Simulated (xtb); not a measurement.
C$_{3}$H$_{7}$O (SMILES C[CH]OC), doublet, at a GFN2-xTB geometry.

xtb was given this input:
```
$ xtb mol.xyz --gfn 2 --uhf 1 --json

# file mol.xyz
11

O      0.07101639    -0.66456001     0.19109071
C     -0.06692834     0.67303357    -0.09082657
C      1.35818535    -1.19034893     0.02589577
C     -1.44549983     1.21108447    -0.04695723
H      0.68863969     1.12953665    -0.71319426
H      1.29299347    -2.25508650     0.24458366
H      1.71840718    -1.04941663    -1.00022698
H      2.07110162    -0.72074430     0.71400912
H     -1.97038421     1.09659057    -1.00448575
H     -2.01653063     0.67958044     0.71033681
H     -1.42690127     2.27340509     0.19157975
```

Q: Predict the partial charges in atom order from GFN2-xTB (xtb).

A: O1 -0.25, C2 0.03, C3 0.04, C4 -0.10, H5 0.01, H6 0.06, H7 0.04, H8 0.04, H9 0.05, H10 0.06, H11 0.05

Q: Estimate the dipole moment that GFN2-xTB returns for this input.

A: 1.12 D

Q: Give the total energy at the level GFN2-xTB.

A: -380.1874 eV
